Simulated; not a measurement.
Program: an electronic-structure code. Geometries: PBE0-D4/def2-TZVP. ΔE: electronic, gas phase. CCSD(T)/CBS is the MP2 limit (def2-TZVPP, def2-QZVPP) plus CCSD(T) − MP2 in def2-TZVPP, frozen cores. This one scheme is used for every species. def2 core potentials past Kr. For Sn outer-core shells are correlated without core-valence functions, which leaves a few kJ/mol of doubt a bond. One conformer a species, not always the lowest.

Reaction (redistribution): `[CH3][AlH][SnH2][SiH3]` + `N#CBF` → `F[BH][SnH2][SiH3]` + `[CH3][AlH][C]#N`

`[CH3][AlH][SnH2][SiH3]`:

Z-matrix (Å, degrees):
```
C
Al 1 1.951
H 1 1.096 2 110.3
H 1 1.092 2 113.7 3 121.6
H 1 1.096 2 110.2 3 -117.0
Sn 2 2.663 1 120.9 3 -122.5
H 2 1.592 1 119.5 3 57.6
Si 6 2.567 2 113.0 1 -0.5
H 6 1.716 2 111.8 1 120.7
H 6 1.716 2 111.9 1 -121.7
H 8 1.488 6 112.4 2 -179.9
H 8 1.489 6 109.9 2 59.4
H 8 1.489 6 110.1 2 -59.2
```

`N#CBF`:

Cartesian coordinates in Å:
```
N -1.426 1.422 -0.579
C -0.644 0.633 -0.276
B 0.410 -0.390 0.198
F 0.775 -1.336 -0.630
H 0.885 -0.329 1.288
```

`F[BH][SnH2][SiH3]`:

Cartesian coordinates in Å:
```
F 1.871 -2.195 1.021
B 0.923 -2.005 0.126
Sn -0.694 -0.464 0.519
Si -0.086 1.793 -0.542
H 0.994 -2.657 -0.881
H -0.954 -0.225 2.192
H -2.175 -0.982 -0.164
H 1.173 2.316 0.052
H -1.169 2.786 -0.317
H 0.116 1.632 -2.007
```

`[CH3][AlH][C]#N`:

Cartesian coordinates in Å:
```
C 0.914 -0.117 -0.905
Al -0.684 0.422 0.043
C -0.992 -0.311 1.818
N -1.160 -0.754 2.871
H 0.654 -0.607 -1.850
H 1.522 0.755 -1.167
H 1.533 -0.804 -0.326
H -1.787 1.418 -0.484
```

```csv
level,ΔE (kcal/mol)
CCSD(T)/def2-TZVPP,6.0
HF/def2-QZVPP,5.5
```

**Question.** What does CCSD(T)/CBS give? (Best estimate.)

**Answer.** The calculation gave: +6.3 kcal/mol. The listed levels differ from it by -0.3, -0.8 kcal/mol.

Largest T1 diagnostic among the species: 0.015.

CCSD(T)/CBS has its own doubt, a few kJ/mol and more with outer-core shells, so smaller differences from it don't rank the levels.

Wall times of runs on species here (5 to 13 atoms): PBE0-D4/def2-TZVPP single point (4 runs), 2 to 4.6 s each on 2 to 4 threads; PBE0-D4/def2-TZVP relaxation (4 runs), 17 to 47 s each on 2 to 4 threads; MP2/def2-QZVPP single point (2 runs), 15 to 43 s each on 4 threads; PBE0-D4/def2-TZVP vibrational analysis (3 runs), 62 s to 1.7 min each on 2 to 4 threads. They ran on various AMD EPYC, Arm Neoverse and Intel Xeon processors (where recorded). Some hosts were shared, and the program was a development build.
